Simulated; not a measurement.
Values are calculated unless marked as measured or tabulated.
Db3+, configuration [Hg] 5f14 6p5 6d2 7d1 (not the ground configuration). Level of theory: scalar-relativistic Kohn-Sham, r2SCAN, spin-polarised, spherical densities, finite nucleus; open shells are filled with parallel spins first (spin-orbit coupling, left out, can overturn this in heavy ions); meta-GGA in the generalised Kohn-Sham scheme; Fermi nuclear charge, rms radius 5.96 fm (estimated from 0.836 A^(1/3) + 0.57 fm) (a radial shooting solver on a logarithmic mesh with Libxc functionals).

Normalised radial functions P(r) = r R(r), r in bohr:

```
   r/bohr * 7d up (the largest magnitude, 0.561, reaches the edge; | marks zero)
 0.002451                             *
   0.0029                             *
 0.003403                             *
 0.004025                             *
 0.004724                             *
 0.005543                             *
 0.006557                             *
 0.007695                             *
 0.009103                             *
  0.01068                             *
  0.01264                             *
  0.01483                             *
   0.0174                             |*
  0.02058                             |*
  0.02416                             |*
  0.02858                             |*
  0.03353                             | *
  0.03967                             | *
  0.04655                             |  *
  0.05463                             |   *
  0.06462                             |   *
  0.07583                             |   *
  0.08971                             |  *
   0.1053                             | *
   0.1245                             *
   0.1461                           * |
   0.1715                         *   |
   0.2029                        *    |
   0.2381                        *    |
   0.2816                          *  |
   0.3305                             *
   0.3909                             |   *
   0.4588                             |      *
   0.5384                             |       *
   0.6369                             |     *
   0.7474                             | *
   0.8841                         *   |
    1.037                    *        |
    1.227                *            |
     1.44              *              |
     1.69                *            |
    1.999                      *      |
    2.346                             |*
    2.775                             |          *
    3.257                             |                   *
    3.853                             |                         *
    4.521                             |                          *
    5.306                             |                       *
    6.276                             |                *
    7.365                             |         *
    8.713                             |   *
    10.22                             | *
     12.1                             *
    14.19                             *
```

7d up: eigenvalue -13.968 eV, 4 radial nodes at r = 0.129, 0.333, 0.799, 2.30 bohr, <r> = 4.58 bohr, 90 % of the charge inside 6.42 bohr.

Run time: the run behind this took 0.47 s of wall time on one thread of Intel Xeon Platinum 8259CL. The host was shared, so the time is rough.
